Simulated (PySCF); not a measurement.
C4H10O2Zn2. Atoms are numbered in the order given.

```xyz
18

C     -2.6340    -0.3772    -2.5013
Zn    -1.5853    -0.1455    -0.8966
O     -0.5382    -0.0071     0.5766
C     -0.7078     0.8242     1.7276
C      0.4890     0.5768     2.6546
O      1.6897     0.6562     1.9683
Zn     1.5768    -0.0703     0.2751
C      2.0032    -0.7300    -1.5216
H     -3.5590    -0.9336    -2.2859
H     -2.9039     0.5988    -2.9328
H     -2.0520    -0.9395    -3.2478
H     -1.6607     0.5963     2.2410
H     -0.7225     1.8898     1.4238
H      0.4404     1.3271     3.4736
H      0.3377    -0.4187     3.1386
H      3.0363    -0.4893    -1.8178
H      1.3357    -0.2866    -2.2823
H      1.8888    -1.8255    -1.5816
```
Charge 0, spin multiplicity 1.

Coordinates come from a B3LYP-D3(BJ)/def2-SVP optimisation. Other conformers were not sampled.

These are PySCF with PBE/def2-SVP values and carry that method's errors.

ESP charges are fitted to the potential on shells at 1.4 to 2.0 van der Waals radii. Atomic charges (e):

| atom | Löwdin | IAO | meta-Löwdin | ESP fit | Mulliken |
|---|---|---|---|---|---|
| C1 | -0.35 | -0.91 | -0.74 | -0.94 | -0.28 |
| Zn2 | … | 1.23 | 1.09 | 0.77 | 0.57 |
| O3 | … | -0.93 | -0.85 | -0.49 | -0.58 |
| C4 | 0.02 | -0.08 | 0.00 | -0.01 | 0.15 |
| C5 | 0.02 | -0.04 | 0.03 | 0.31 | 0.20 |
| O6 | -0.40 | -0.85 | -0.78 | -0.65 | -0.52 |
| Zn7 | 0.59 | 1.27 | 1.10 | 0.75 | 0.53 |
| C8 | … | -0.93 | -0.77 | -0.94 | -0.32 |
| H9 | 0.04 | 0.15 | 0.11 | 0.21 | 0.06 |
| H10 | 0.04 | 0.15 | 0.11 | 0.21 | 0.06 |
| H11 | 0.04 | 0.15 | 0.11 | 0.23 | 0.06 |
| H12 | … | 0.11 | 0.08 | 0.02 | 0.00 |
| H13 | … | 0.11 | 0.08 | 0.04 | 0.01 |
| H14 | … | 0.11 | 0.08 | -0.02 | -0.01 |
| H15 | … | 0.09 | 0.06 | -0.04 | -0.02 |
| H16 | … | 0.14 | 0.10 | 0.20 | 0.04 |
| H17 | … | 0.12 | 0.08 | 0.17 | 0.02 |
| H18 | … | 0.13 | 0.10 | 0.18 | 0.03 |

Fill in the missing entries. (The exact figures need the calculation; the answer reports its results.)


- Zn2, Löwdin: 0.68
- O3, Löwdin: -0.36
- C8, Löwdin: -0.38
- H12, Löwdin: 0.01
- H13, Löwdin: 0.00
- H14, Löwdin: 0.01
- H15, Löwdin: -0.01
- H16, Löwdin: 0.03
- H17, Löwdin: 0.01
- H18, Löwdin: 0.02
